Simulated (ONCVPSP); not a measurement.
# Which setting gave this result? (Np, ONCV)

Base potential:

ONCVPSP 4.0.1 input, shortened (lines: element, Z, core and valence counts, functional; n l f; lmax; l rc ep ncon nbas qcut; lloc lpopt rc5 dvloc0; l nproj debl; icmod fcfact rcfact), LDA (Perdew-Wang 92), scalar-relativistic:

```
  Np 93.00   13    5  -001012      upf
    1    0    2.00
    2    0    2.00
    2    1    6.00
    3    0    2.00
    3    1    6.00
    3    2   10.00
    4    0    2.00
    4    1    6.00
    4    2   10.00
    4    3   14.00
    5    0    2.00
    5    1    6.00
    5    2   10.00
    5    3    3.50
    6    0    2.00
    6    1    6.00
    6    2    1.50
    7    0    2.00
    3
    0    2.60    0.00    4    8    6.10
    1    2.25    0.00    4    8    5.60
    2    3.35    0.00    4    9    3.80
    3    1.50    0.00    3    7   11.20
    4    5    1.15    0.00
    0    3    3.90
    1    2    3.30
    2    2    2.20
    3    2    2.60
    3    4.75    1.30
```

Cutoffs, loose and tight: the cutoffs (Ha) at which the residual kinetic energy of the hardest occupied pseudo-wave falls to 1 and 0.1 mHa per electron. They do not see the model core or the augmentation charge, which bear on the density cutoff. Test errors are all-electron minus pseudo excitation energies from the reference, over the configurations 5f4 6s2 6p6 6d1 7s2; 5f4 6s2 6p6 6d1 7s1; 5f4 6s2 6p6 6d1 7s0; 5f3 6s2 6p6 6d2 7s1; variants that change the core or the reference have their own tests.

Only the scale of all radii but the core radius (base = 1) is moved (3 further runs of the sweep failed or gave no value and are left out):

| scale of all radii but the core radius (base = 1) | cutoff, loose | cutoff, tight | bound ghosts | largest test error (meV) | median size of the test errors |
| --- | --- | --- | --- | --- | --- |
| 0.83 | 53 Ha | 59 Ha | s, p, d | -43 | 42.4 meV |
| 0.88 | 51 Ha | 57 Ha | s, p | -41 | 38.6 meV |
| 0.96 | 48 Ha | 54 Ha | s, p | -38 | 33.6 meV |
| 1.01 | 46 Ha | 52 Ha | s, p | -36 | 30.9 meV |
| 1.16 | 43 Ha | 49 Ha | s | -30 | 24.5 meV |
| 1.26 | 39 Ha | 45 Ha | d | -30 | 22.7 meV |

Q: One more run gave cutoff, loose: 45 Ha; cutoff, tight: 51 Ha; bound ghosts: s; largest test error (meV): -35; median size of the test errors: 28.5 meV. Which value of the scale of all radii but the core radius (base = 1) was used?

A: 1.07. The median size of the test errors moves one way along this sweep, from 42.4 meV at 0.83 to 22.7 meV at 1.26, which places the run between 1.01 and 1.16.

Time and hardware: 8 timed runs behind this took 7.3 to 9 s of wall time each (median 7.6 s), on one thread (processor not recorded).
